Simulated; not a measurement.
The numbers below are computed, except where a source is named.
All-electron atom: Mt in [Rn] 5f14 6d7 7s1 7d1 (a chosen configuration; the ground configuration is not known).

Code: a radial shooting solver on a logarithmic mesh with Libxc functionals. Model: Dirac Kohn-Sham, exchange-only B88, spin-unpolarised, spherical densities, point nucleus; open shells fill j = l - 1/2 first.

Energy parts (eV):
part                   energy
total             -1199020.78
kinetic            1693866.77
electron-nucleus  -3305270.57
Hartree             430417.91
exchange            -18034.90

Orbitals (lengths in bohr, moments of r in powers of bohr; r(90%) holds 90 % of the orbital's charge):
| orbital | occ. | eigenvalue (eV) | r(90%) | <r> |
|---|---|---|---|---|
| 1s1/2 | 2 | -178953.4 | 0.0195 | 0.01026 |
| 2s1/2 | 2 | -35882.76 | 0.0681 | 0.04220 |
| 2p1/2 | 2 | -34725.66 | 0.0578 | 0.03314 |
| 2p3/2 | 4 | -25386.20 | 0.0751 | 0.04605 |
| 3s1/2 | 2 | -9529.956 | 0.166 | 0.1116 |
| 3p1/2 | 2 | -9016.874 | 0.159 | 0.1037 |
| 3p3/2 | 4 | -6771.700 | 0.190 | 0.1268 |
| 3d3/2 | 4 | -6041.091 | 0.169 | 0.1082 |
| 3d5/2 | 6 | -5646.431 | 0.177 | 0.1145 |
| 4s1/2 | 2 | -2675.604 | 0.344 | 0.2399 |
| 4p1/2 | 2 | -2436.232 | 0.343 | 0.2362 |
| 4p3/2 | 4 | -1803.809 | 0.402 | 0.2786 |
| 4d3/2 | 4 | -1451.640 | 0.399 | 0.2704 |
| 4d5/2 | 6 | -1347.158 | 0.415 | 0.2818 |
| 4f5/2 | 6 | -884.0914 | 0.399 | 0.2616 |
| 4f7/2 | 8 | -853.7194 | 0.406 | 0.2669 |
| 5s1/2 | 2 | -672.8308 | 0.673 | 0.4777 |
| 5p1/2 | 2 | -569.6703 | 0.693 | 0.4881 |
| 5p3/2 | 4 | -392.8702 | 0.812 | 0.5732 |
| 5d3/2 | 4 | -248.4203 | 0.882 | 0.6110 |
| 5d5/2 | 6 | -223.1691 | 0.920 | 0.6374 |
| 5f5/2 | 6 | -55.7470 | 1.17 | 0.7688 |
| 5f7/2 | 8 | -50.8416 | 1.20 | 0.7885 |
| 6s1/2 | 2 | -116.1568 | 1.41 | 0.9993 |
| 6p1/2 | 2 | -81.3606 | 1.54 | 1.081 |
| 6p3/2 | 4 | -47.8351 | 1.91 | 1.331 |
| 6d3/2 | 4 | -11.4248 | 2.83 | 1.857 |
| 6d5/2 | 3 | -9.1621 | 3.10 | 2.012 |
| 7s1/2 | 1 | -12.0499 | 3.77 | 2.591 |
| 7d3/2 | 1 | -0.4497 | 17.2 | 11.34 |
| 7d5/2 | 0 | -0.4261 | 17.7 | 11.73 |

The highest occupied level is 7d3/2 at -0.450 eV. The density falls to 0.001 e/bohr^3 at r = 4.29 bohr.

Cost: the calculation behind this needed 0.41 s of wall time on one thread (processor not recorded).
